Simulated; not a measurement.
Input file for CLi6, SMILES [Li][C]([Li])([Li])([Li])(->[Li])->[Li], PBE-D3(BJ)/def2-TZVP.

Input:
```yaml
crystal:
  periodic: [false, false, false]
  atoms:
    - {symbol: C, position_ang: [0.00000000, 0.00000000, 0.00000000]}
    - {symbol: Li, position_ang: [0.00000000, 1.98384491, 0.00000000]}
    - {symbol: Li, position_ang: [-0.00000000, -1.98384491, -0.00000000]}
    - {symbol: Li, position_ang: [-1.98384492, -0.00000000, -0.00000000]}
    - {symbol: Li, position_ang: [1.98384492, 0.00000000, 0.00000000]}
    - {symbol: Li, position_ang: [0.00000000, -0.00000000, 1.98384491]}
    - {symbol: Li, position_ang: [-0.00000000, 0.00000000, -1.98384491]}
basis:
  gaussian:
    orbitals: def2-TZVP
hamiltonian:
  xc: pbe
  dispersion: d3bj
relax: {f_tol: 0.002, max_steps: 200}
```

It prints:

```
WARN dft: RAYON_NUM_THREADS=1 ignored (pool sized by the plan → 1); use --threads N
Functional definition: PBE
integrals: 0.05 GiB planned
954 factors; their error is unknown
mean field: 0.30 GiB planned
mean field evaluation 1: about -2216.8846 eV, gradient 1.2e2 eV
mean field evaluation 2: about -2061.3056 eV, gradient 8.9e1 eV
mean field evaluation 4: about -2172.1534 eV, gradient 1.8e2 eV
mean field evaluation 8: about -2259.5471 eV, gradient 3.9e-1 eV
mean field evaluation 16: about -2256.9585 eV, gradient 7.8e0 eV
mean field -2259.52780302 eV, -83.0361151979 hartree, gradient 1.3e-5 eV, S^2 0.000000; 0 other end points of the search recorded, 0 dependent functions left out
the calculation of the forces begins
reference -2259.52784307 eV, -83.0361166698 hartree; 12, 12 occupied and 103, 103 virtual orbitals, 954 factors
relax step   1: F+E_penalty+E_count = -2259.78048254 eV  Δ(F+E_penalty+E_count) = +0.000e0 eV  max|allowed force component| = 1.074e-1 eV/Å  Δτ_max = 0.0000 Å  (50 SCF iters, accepted)
these checks for a lower state are left out or cut short: starts, cluster_reference, orbital_swaps, neighbouring_geometries, increment
integrals: 0.05 GiB planned
954 factors; their error is unknown
mean field: 0.29 GiB planned
mean field -2259.53347735 eV, -83.0363237258 hartree, gradient 1.3e-5 eV, S^2 0.000000; 0 other end points of the search recorded, 0 dependent functions left out
the calculation of the forces begins
reference -2259.53351749 eV, -83.0363252011 hartree; 12, 12 occupied and 103, 103 virtual orbitals, 954 factors
relax step   2: F+E_penalty+E_count = -2259.78539142 eV  Δ(F+E_penalty+E_count) = -4.909e-3 eV  max|allowed force component| = 3.485e-2 eV/Å  Δτ_max = 0.0115 Å  (28 SCF iters, accepted)
these checks for a lower state are left out or cut short: starts, cluster_reference, orbital_swaps, neighbouring_geometries, increment
integrals: 0.05 GiB planned
954 factors; their error is unknown
mean field: 0.29 GiB planned
mean field evaluation 32: about -2259.5345 eV, gradient 1.9e-4 eV
mean field -2259.53445638 eV, -83.0363597045 hartree, gradient 1.3e-5 eV, S^2 0.000000; 0 other end points of the search recorded, 0 dependent functions left out
the calculation of the forces begins
reference -2259.53449657 eV, -83.0363611814 hartree; 12, 12 occupied and 103, 103 virtual orbitals, 954 factors
relax step   3: F+E_penalty+E_count = -2259.78598845 eV  Δ(F+E_penalty+E_count) = -5.970e-4 eV  max|allowed force component| = 2.482e-4 eV/Å  Δτ_max = 0.0057 Å  (28 SCF iters, accepted)
integrals: 0.05 GiB planned
954 factors; their error is unknown
mean field: 0.29 GiB planned
mean field -2259.53445638 eV, -83.0363597045 hartree, gradient 1.3e-5 eV, S^2 0.000000; 2 other end points of the search recorded, 0 dependent functions left out
the calculation of the forces begins
reference -2259.53449657 eV, -83.0363611814 hartree; 12, 12 occupied and 103, 103 virtual orbitals, 954 factors
Total energy: -2259.78602864 eV, -83.0456048146 hartree
Atom 0 at    -0.000000     0.000000    -0.000000 Å, force     0.000000     0.000000     0.000000 eV/Å
Atom 1 at     0.000000     2.001081     0.000000 Å, force     0.000000     0.000248    -0.000000 eV/Å
Atom 2 at    -0.000000    -2.001081     0.000000 Å, force     0.000000    -0.000248    -0.000000 eV/Å
Atom 3 at    -2.001081     0.000000     0.000000 Å, force    -0.000248    -0.000000     0.000000 eV/Å
Atom 4 at     2.001081     0.000000     0.000000 Å, force     0.000248     0.000000     0.000000 eV/Å
Atom 5 at     0.000000    -0.000000     2.001081 Å, force    -0.000000    -0.000000     0.000248 eV/Å
Atom 6 at     0.000000     0.000000    -2.001081 Å, force    -0.000000    -0.000000    -0.000248 eV/Å
Dipole moment:    -0.000000     0.000000    -0.000000 e Å
```

The calculation finished and met its thresholds.
